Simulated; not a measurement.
Po XXXIV, configuration [Kr] 4d10 4f5. Calculated with a radial shooting solver on a logarithmic mesh with Libxc functionals: scalar-relativistic Kohn-Sham, r2SCAN, spin-polarised, spherical densities, finite nucleus; open shells are filled with parallel spins first (spin-orbit coupling, left out, can overturn this in heavy ions); meta-GGA in the generalised Kohn-Sham scheme; Fermi nuclear charge, rms radius 5.5628 fm.

Radial electron density D(r) = 4 pi r^2 rho(r):

r (bohr)   D(r) (e/bohr)  spin D(r)
0.0009966          13.84  -0.000166
0.001298           19.97  -0.000237
0.001676           28.08  -0.000331
0.002165           38.73  -0.000451
0.002797           52.12  -0.000600
0.003642           68.50  -0.000779
0.004705           85.71  -0.000970
0.006078           101.9   -0.00117
0.007851           113.8   -0.00140
0.01014            118.2   -0.00177
0.01321            114.1   -0.00254
0.01706            106.5   -0.00408
0.02204            105.6   -0.00672
0.02846            120.3   -0.00987
0.03706            146.6    -0.0105
0.04788            160.7   0.000669
0.06185            147.6     0.0528
0.07989            127.7      0.254
0.1032             134.9      0.946
0.1344             149.2       2.93
0.1736             118.9       6.82
0.2242             76.99       12.1
0.2896             78.69       15.8
0.3771             78.96       13.7
0.4872             42.11       7.34
0.6293             10.39       2.18
0.8129             1.053      0.304
1.05             0.03718     0.0157
1.367          0.0003079   0.000189

D(r) has 4 maxima, at r = 0.0101, 0.0483, 0.131, 0.334 bohr, and minima at 0.0199, 0.0859, 0.249 bohr, inside which lie 1.86, 11.04, 29.79 electrons.

Timing: the run behind this took 0.19 s of wall time on one thread (processor not recorded).
